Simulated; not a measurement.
Exchange energies: the exact (Fock) value of the Kohn-Sham orbitals and density-functional approximations, as 100 (|E| - |E exact|)/|E exact|, negative where the magnitude is too small. Species: Ca [Ar] 4s2; Te4+ [Kr] 4d10 5s2; Re [Xe] 4f14 5d5 6s2. Calculated with a radial shooting solver on a logarithmic mesh with Libxc functionals: non-relativistic Kohn-Sham, exchange-only LDA, spin-polarised, spherical densities, point nucleus. Every spin shell is full or empty, so the densities are truly spherical. Functionals are evaluated on that one density, not self-consistently.

functional             Ca      Te4+        Re
exact (hartree)  -35.0987  -167.461  -309.740
LDA                 -7.34     -4.79     -3.81
B88                 +0.04     +0.04     +0.19
PBEsol              -3.24     -2.23     -1.73
PW91                -0.04     0.00     +0.17
SOGGA               -3.27     -2.24     -1.74
G96                 +0.14     +0.36     +0.57
EV93                +0.90     -0.29     -0.38
SCAN                +0.28     +0.16     +0.15
r2SCAN              -0.01     -0.11     -0.09
Tao-Mo              -0.22     -0.81     -0.73

Timing: 3 timed runs behind this took 0.13 to 0.24 s of wall time each, on one thread (processor not recorded).
